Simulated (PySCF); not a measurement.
# Spinor energies of Am⁸⁹⁺ (americium, charge +89)

Start: [He] 2s2 2p2; 2p1/2 filled at m_j = -1/2, +1/2. Calculated with PySCF 2.14 in an even-tempered Gaussian basis (16 s from 92 bohr⁻², ratio 2.4; 14 p from 120 bohr⁻², ratio 2.4; 5 d from 380 bohr⁻², ratio 2.6; 4 f from 570 bohr⁻², ratio 2.6): generalised Hartree-Fock with the X2C-1e Hamiltonian and a Gaussian nucleus; one run each with spin-orbit coupling (SO) switched off, then screened by Boettger's factors.

```csv
spinor shell,electrons,"ε, spin-free (eV)","ε, screened SO (eV)",weight of nominal j (screened SO),"rms radius, screened SO (bohr)"
1s1/2,2,-137539.8,-137329.3,1.000,0.0145
2s1/2,2,-34248.5,-34183.0,1.000,0.0572
2p1/2,2,-30278.1,-33748.9,1.000,0.0475
```

```
   quantity     spin-free   screened SO
E (hartree)  -15230.71610  -15490.40276
        M_J             0             0
       ⟨J²⟩         2.000         0.000
       ⟨L²⟩         2.000         1.333
       ⟨S²⟩         2.000         1.333
```

Breit and QED terms are absent; they matter most for the inner s and p1/2 levels.

Densities and radii are taken from the X2C orbitals without a picture-change correction, which distorts them close to the nucleus.

Without spin-orbit coupling the j labels of p, d and f shells carry no meaning; the spin-free column gives the mean over the occupied spinors of each nl shell.

Of two timed runs behind this, the shorter took 3.2 s of wall time and the longer 6.6 s, on one thread of Arm Neoverse V2. The hosts were shared with other jobs, which can slow a run. Work shared with other runs, such as the integrals, isn't counted.
